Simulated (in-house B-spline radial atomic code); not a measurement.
Response and correlation along the 32-electron series, closed shell [Ar] 3d10 4s2 (4p1/2)2; the second-order energy is extrapolated in partial waves. Computed with a B-spline radial code for spherical atoms: relativistic RPA and second-order many-body perturbation theory on Dirac-Hartree-Fock.

Closed in jj coupling only.

```json
{"ion": "Tl49+", "Z": "81", "dipole polarisability (bohr³)": "0.017463", "quadrupole polarisability (bohr⁵)": "0.0024079", "ratio of RPA to uncoupled dipole": "0.97702", "second order correlation energy (Eh)": "-1.9986", "C6 of two such ions (Eh bohr⁶)": "0.0033327"}
{"ion": "Pb50+", "Z": "82", "dipole polarisability (bohr³)": "0.016186", "quadrupole polarisability (bohr⁵)": "0.0021353", "ratio of RPA to uncoupled dipole": "0.97693", "second order correlation energy (Eh)": "-2.0025", "C6 of two such ions (Eh bohr⁶)": "0.002993"}
{"ion": "Bi51+", "Z": "83", "dipole polarisability (bohr³)": "0.015009", "quadrupole polarisability (bohr⁵)": "0.0018962", "ratio of RPA to uncoupled dipole": "0.97686", "second order correlation energy (Eh)": "-2.0065", "C6 of two such ions (Eh bohr⁶)": "0.0026905"}
{"ion": "Po52+", "Z": "84", "dipole polarisability (bohr³)": "0.013925", "quadrupole polarisability (bohr⁵)": "0.0016862", "ratio of RPA to uncoupled dipole": "0.97678", "second order correlation energy (Eh)": "-2.0105", "C6 of two such ions (Eh bohr⁶)": "0.0024208"}
{"ion": "At53+", "Z": "85", "dipole polarisability (bohr³)": "?", "quadrupole polarisability (bohr⁵)": "?", "ratio of RPA to uncoupled dipole": "?", "second order correlation energy (Eh)": "?", "C6 of two such ions (Eh bohr⁶)": "?"}
{"ion": "Rn54+", "Z": "86", "dipole polarisability (bohr³)": "0.012002", "quadrupole polarisability (bohr⁵)": "0.0013384", "ratio of RPA to uncoupled dipole": "0.97666", "second order correlation energy (Eh)": "-2.0186", "C6 of two such ions (Eh bohr⁶)": "0.0019649"}
{"ion": "Fr55+", "Z": "87", "dipole polarisability (bohr³)": "0.011148", "quadrupole polarisability (bohr⁵)": "0.0011945", "ratio of RPA to uncoupled dipole": "0.97661", "second order correlation energy (Eh)": "-2.0227", "C6 of two such ions (Eh bohr⁶)": "0.0017724"}
{"ion": "Ra56+", "Z": "88", "dipole polarisability (bohr³)": "0.01036", "quadrupole polarisability (bohr⁵)": "0.0010673", "ratio of RPA to uncoupled dipole": "0.97657", "second order correlation energy (Eh)": "-2.027", "C6 of two such ions (Eh bohr⁶)": "0.0015999"}
{"ion": "Ac57+", "Z": "89", "dipole polarisability (bohr³)": "0.0096294", "quadrupole polarisability (bohr⁵)": "0.00095454", "ratio of RPA to uncoupled dipole": "0.97653", "second order correlation energy (Eh)": "-2.0313", "C6 of two such ions (Eh bohr⁶)": "0.0014452"}
{"ion": "Th58+", "Z": "90", "dipole polarisability (bohr³)": "0.0089547", "quadrupole polarisability (bohr⁵)": "0.00085464", "ratio of RPA to uncoupled dipole": "0.97651", "second order correlation energy (Eh)": "-2.0358", "C6 of two such ions (Eh bohr⁶)": "0.0013064"}
{"ion": "Pa59+", "Z": "91", "dipole polarisability (bohr³)": "0.0083286", "quadrupole polarisability (bohr⁵)": "0.00076583", "ratio of RPA to uncoupled dipole": "0.97649", "second order correlation energy (Eh)": "-2.0401", "C6 of two such ions (Eh bohr⁶)": "0.0011816"}
{"ion": "U60+", "Z": "92", "dipole polarisability (bohr³)": "0.00775", "quadrupole polarisability (bohr⁵)": "0.00068697", "ratio of RPA to uncoupled dipole": "0.97647", "second order correlation energy (Eh)": "-2.0448", "C6 of two such ions (Eh bohr⁶)": "0.0010696"}
{"ion": "Np61+", "Z": "93", "dipole polarisability (bohr³)": "0.0072118", "quadrupole polarisability (bohr⁵)": "0.00061663", "ratio of RPA to uncoupled dipole": "0.97647", "second order correlation energy (Eh)": "-2.0494", "C6 of two such ions (Eh bohr⁶)": "0.00096851"}
{"ion": "Pu62+", "Z": "94", "dipole polarisability (bohr³)": "?", "quadrupole polarisability (bohr⁵)": "?", "ratio of RPA to uncoupled dipole": "?", "second order correlation energy (Eh)": "?", "C6 of two such ions (Eh bohr⁶)": "?"}
{"ion": "Am63+", "Z": "95", "dipole polarisability (bohr³)": "?", "quadrupole polarisability (bohr⁵)": "?", "ratio of RPA to uncoupled dipole": "?", "second order correlation energy (Eh)": "?", "C6 of two such ions (Eh bohr⁶)": "?"}
{"ion": "Cm64+", "Z": "96", "dipole polarisability (bohr³)": "0.0058216", "quadrupole polarisability (bohr⁵)": "0.00044813", "ratio of RPA to uncoupled dipole": "0.97649", "second order correlation energy (Eh)": "-2.0641", "C6 of two such ions (Eh bohr⁶)": "0.00072158"}
{"ion": "Bk65+", "Z": "97", "dipole polarisability (bohr³)": "0.0054227", "quadrupole polarisability (bohr⁵)": "0.00040344", "ratio of RPA to uncoupled dipole": "0.97651", "second order correlation energy (Eh)": "-2.0693", "C6 of two such ions (Eh bohr⁶)": "0.00065476"}
```

Problem. Fill in the row of At53+.

Solution. dipole polarisability (bohr³): 0.012924; quadrupole polarisability (bohr⁵): 0.0015013; ratio of RPA to uncoupled dipole: 0.97672; second order correlation energy (Eh): -2.0145; C6 of two such ions (Eh bohr⁶): 0.00218.

Problem. Fill in the row of Pu62+.

Solution. dipole polarisability (bohr³): 0.0067143; quadrupole polarisability (bohr⁵): 0.00055404; ratio of RPA to uncoupled dipole: 0.97647; second order correlation energy (Eh): -2.0543; C6 of two such ions (Eh bohr⁶): 0.00087767.

Problem. Fill in the row of Am63+.

Solution. dipole polarisability (bohr³): 0.0062518; quadrupole polarisability (bohr⁵): 0.00049813; ratio of RPA to uncoupled dipole: 0.97648; second order correlation energy (Eh): -2.0592; C6 of two such ions (Eh bohr⁶): 0.00079566.

Problem. How fast does the dipole polarisability fall along the series?

Solution. From 0.01746 to 0.005423 bohr³; a fit of its logarithm against log Z from Z = 81 to 97 has slope -6.48.

Timing: 17 timed runs behind this took 2.7 to 12 s of wall time each (median 4.9 s), on one thread (processor not recorded).
